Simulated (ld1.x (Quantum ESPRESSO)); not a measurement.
# revPBE ultrasoft dataset for cobalt (Co), scalar-relativistic all-electron reference.

ld1.x (Quantum ESPRESSO) 7.5 was run on this input:

```
&input
   title='Co', zed=27., rel=1, dft='REVPBE', iswitch=3,
   config='[Ar] 3d7.5 4s1.5 4p0',
   nld=3, rlderiv=2.65, eminld=-2.0, emaxld=5.0, deld=0.02
 /
 &inputp
   pseudotype=3, tm=.true., lloc=-2, rcloc=1.65,
   nlcc=.true., new_core_ps=.true.,
   file_pseudopw='Co.UPF', file_wfcaegen='ae.wfc', file_wfcncgen='nc.wfc', file_beta='beta', file_chi='chi', file_wfcusgen='us.wfc'
 /
6
4S  1  0   1.50   0.00  1.55  1.75  0.0
4S  1  0   0.00   0.30  1.55  1.75  0.0
4P  2  1   0.00   0.00  1.80  2.45  0.0
4P  2  1   0.00   0.70  1.80  2.45  0.0
3D  3  2   7.50   0.00  0.80  1.05  0.0
3D  3  2   0.00  -0.15  0.80  1.05  0.0
 &test
   configts(1)='3d7.5 4s1.5 4p0'
 /
```

Command:

```bash
ld1.x < Co.in > Co.out
```

Output (shortened: banner, matrices, multipoles, cross overlaps and the repeated all-electron block are left out):

```
[... start of the log left out ...]
      Wfc   3D  rcut= 0.802  Using Troullier-Martins method
      Wfc-us  3D rcutus= 1.056  Estimated cut-off energy=   103.32 Ry

       Warning: n=1, l=0 expected 0 nodes, found 1
       Setting wfc to zero for this iteration
       (This warning will only be printed once per wavefunction)

       Zero norm: self consistency problem; state:  2 (l=  0, j=0.0)

     ------------------- End of pseudopotential generation -------------------

     Computing logarithmic derivative in   2.64569
       Zero norm: self consistency problem; state:  2 (l=  0, j=0.0)

       Warning: n=3, l=2 expected 0 nodes, found 1
       Setting wfc to zero for this iteration
       (This warning will only be printed once per wavefunction)

       Zero norm: self consistency problem; state:  1 (l=  2, j=0.0)
       Zero norm: self consistency problem; state:  2 (l=  0, j=0.0)
       Zero norm: self consistency problem; state:  2 (l=  0, j=0.0)
       Zero norm: self consistency problem; state:  1 (l=  2, j=0.0)
       Zero norm: self consistency problem; state:  2 (l=  0, j=0.0)
       Zero norm: self consistency problem; state:  1 (l=  2, j=0.0)
       Zero norm: self consistency problem; state:  2 (l=  0, j=0.0)
       Zero norm: self consistency problem; state:  1 (l=  2, j=0.0)
       Zero norm: self consistency problem; state:  2 (l=  0, j=0.0)
       Zero norm: self consistency problem; state:  1 (l=  2, j=0.0)
       Zero norm: self consistency problem; state:  2 (l=  0, j=0.0)

 %%%%%%%%%%%%%%%%%%%%%%%%%%%%%%%%%%%%%%%%%%%%%%%%%%%%%%%%%%%%%%%%%%%%%%%%%%%%%%
     Error in routine run_pseudo (1):
     Errors in PS-KS equation
 %%%%%%%%%%%%%%%%%%%%%%%%%%%%%%%%%%%%%%%%%%%%%%%%%%%%%%%%%%%%%%%%%%%%%%%%%%%%%%

     stopping ...
```

The run stopped because the pseudo-atom solver did not find the valence states with the expected number of nodes, which is the usual sign of a ghost state.

The run took about 1.4 s on one core of a shared server CPU.
